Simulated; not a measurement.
Task: Species: Og4+. Configuration: [Rn] 5f14 6d10 7s1 7p3 (not the ground configuration). All-electron calculation, scalar-relativistic Kohn-Sham, LDA (Slater exchange, Perdew-Wang correlation), spin-polarised, spherical densities, finite nucleus; open shells are filled with parallel spins first (spin-orbit coupling, left out, can overturn this in heavy ions); Fermi nuclear charge, rms radius 6.14 fm (estimated from 0.836 A^(1/3) + 0.57 fm). Program: a radial shooting solver on a logarithmic mesh with Libxc functionals. Some entries of the table are withheld. Estimate them.

| orbital | occ. | eigenvalue (eV) | <r> (bohr) |
|---|---|---|---|
| 1s up | 1 | -222571.5 | 0.008808 |
| 1s down | 1 | -222571.4 | 0.008808 |
| 2s up | 1 | -46634.18 | 0.03709 |
| 2s down | 1 | -46634.12 | 0.03709 |
| 2p up | 3 | -33575.09 | 0.03877 |
| 2p down | 3 | -33575.02 | 0.03877 |
| 3s up | 1 | -12706.26 | 0.09766 |
| 3s down | 1 | -12706.20 | 0.09766 |
| 3p up | 3 | -9249.428 | 0.1093 |
| 3p down | 3 | -9249.367 | 0.1093 |
| 3d up | 5 | -7383.833 | 0.1015 |
| 3d down | 5 | -7383.776 | 0.1015 |
| 4s up | 1 | -3772.570 | 0.2082 |
| 4s down | 1 | -3772.493 | 0.2082 |
| 4p up | 3 | -2656.857 | 0.2387 |
| 4p down | 3 | -2656.774 | 0.2387 |
| 4d up | 5 | -1949.549 | 0.2470 |
| 4d down | 5 | -1949.463 | 0.2470 |
| 4f up | 7 | -1322.790 | 0.2331 |
| 4f down | 7 | -1322.708 | 0.2331 |
| 5s up | 1 | -1075.817 | 0.4066 |
| 5s down | 1 | -1075.686 | 0.4066 |
| 5p up | 3 | -697.8476 | 0.4780 |
| 5p down | 3 | -697.7038 | 0.4780 |
| 5d up | 5 | -434.3368 | 0.5353 |
| 5d down | 5 | -434.1629 | 0.5352 |
| 6s up | 1 | -264.8744 | 0.8018 |
| 6s down | 1 | -264.5576 | 0.8016 |
| 5f up | 7 | -197.7560 | 0.6109 |
| 5f down | 7 | -197.5407 | 0.6107 |
| 6p up | 3 | -154.7303 | 0.9980 |
| 6p down | 3 | -154.2610 | 0.9956 |
| 6d up | 5 | -78.2900 | 1.281 |
| 6d down | 5 | -77.2243 | 1.269 |
| 7s up | 1 | -68.5786 | 1.715 |
| 7s down | 0 | -66.3345 | 1.700 |
| 7p up | 3 | (1) | (2) |
| 7p down | 0 | (3) | (4) |

Result: 
(1) 7p up eigenvalue (eV): -43.7331
(2) 7p up <r> (bohr): 2.242
(3) 7p down eigenvalue (eV): -41.0053
(4) 7p down <r> (bohr): 2.257

The run behind this took 0.38 s on one thread (processor not recorded).
